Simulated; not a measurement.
Question: Md3+, 98 electrons, occupied as [Rn] 5f12. Calculated with a radial shooting solver on a logarithmic mesh with Libxc functionals: non-relativistic Kohn-Sham, PBE, spin-unpolarised, spherical densities, point nucleus; relativity is left out, which matters for an element this heavy. Some entries of the table are withheld. Estimate them.

orbital,occ.,eigenvalue (hartree),<r^2> (bohr^2),r(max) (bohr)
1s,2,-4482.406,(1),0.009938
2s,2,-792.9602,0.004558,0.05363
2p,6,-769.6778,0.003338,0.04146
3s,2,(2),0.02707,0.1441
3p,6,-194.9380,0.02458,0.1347
3d,10,-173.2033,0.01843,0.1046
4s,2,-55.22532,0.1177,0.3105
4p,6,-49.67324,0.1169,(3)
4d,10,-39.27182,0.1133,0.2926
4f,14,-24.71326,0.1009,(4)
5s,2,-12.82233,0.4737,0.6226
5p,6,-10.54157,0.5086,0.6368
5d,10,-6.47961,0.6072,0.6704
6s,2,-2.46700,2.392,1.332
6p,6,-1.82727,2.982,1.451
5f,12,-1.63908,(5),0.7690

Answer: 
(1) 1s <r^2> (bohr^2): 0.0002990
(2) 3s eigenvalue (hartree): -206.5690
(3) 4p r(max) (bohr): 0.3063
(4) 4f r(max) (bohr): 0.2437
(5) 5f <r^2> (bohr^2): 1.107

Time and hardware: the calculation behind this took 0.13 s (wall time) on one thread (processor not recorded).
